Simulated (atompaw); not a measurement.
Cutoff test, caesium (Cs), PAW (atompaw)

caesium, PAW, made with atompaw 4.2.0.5 (PBEsol, non-relativistic). Core [Kr] 4d10, reference 5s2 5p6 5d0 6s1 6p0. Waves: 5s (bound); 6s (bound); 5p (bound); 6p (bound, empty); 5d (bound, empty); 5d channel at 2.75 Ry. Local part: bessel scheme, radius 2.55 bohr. Core correction: smooth core density matched at 1.55 bohr. Augmentation charge: besselshape compensation charge, radius 2.35 bohr; PAW radius 3.00 bohr; waves and projectors: bloechl.

The pseudo-atom Hamiltonian at the reference potential is diagonalised in spherical Bessel functions j_l(qr) that vanish at 20 bohr, with q² up to the cutoff. All-electron valence levels (Ry): 5s -1.8257, 6s -0.1481, 5p -1.0059, 6p -0.0585, 5d -0.0450.

How do the lowest levels (Ry) of each channel move with the cutoff, and are there ghosts?

| cutoff (Ry) | s #1 | s #2 | s #3 | p #1 | p #2 | p #3 | d #1 | f #1 | f #2 | Σ f·Δε (mRy) |
| --- | --- | --- | --- | --- | --- | --- | --- | --- | --- | --- |
| 8 | -1.8255 | -0.1480 | 0.0134 | -0.9994 | -0.0575 | 0.0551 | -0.0441 | 0.0744 | 0.1859 | 39.2 |
| 10 | -1.8257 | -0.1480 | 0.0134 | -1.0044 | -0.0579 | 0.0549 | -0.0447 | 0.0744 | 0.1859 | 9.2 |
| 12 | -1.8257 | -0.1480 | 0.0134 | -1.0056 | -0.0580 | 0.0548 | -0.0448 | 0.0744 | 0.1859 | 1.9 |
| 15 | -1.8257 | -0.1480 | 0.0134 | -1.0058 | -0.0580 | 0.0548 | -0.0449 | 0.0744 | 0.1859 | 0.2 |
| 18 | -1.8257 | -0.1480 | 0.0134 | -1.0059 | -0.0580 | 0.0548 | -0.0449 | 0.0744 | 0.1859 | 0.1 |
| 21 | -1.8257 | -0.1480 | 0.0134 | -1.0059 | -0.0580 | 0.0548 | -0.0449 | 0.0744 | 0.1859 | 0.1 |
| 400 | -1.8257 | -0.1480 | 0.0134 | -1.0059 | -0.0580 | 0.0548 | -0.0449 | 0.0744 | 0.1859 | 0.0 |

Result: no extra level below or beside the all-electron valence levels (s, p, d, f tested); 10 mRy is reached at 10 Ry and 1 mRy at 15 Ry.

Timing: the atompaw run behind this took 3.6 s of wall time on one thread (processor not recorded).
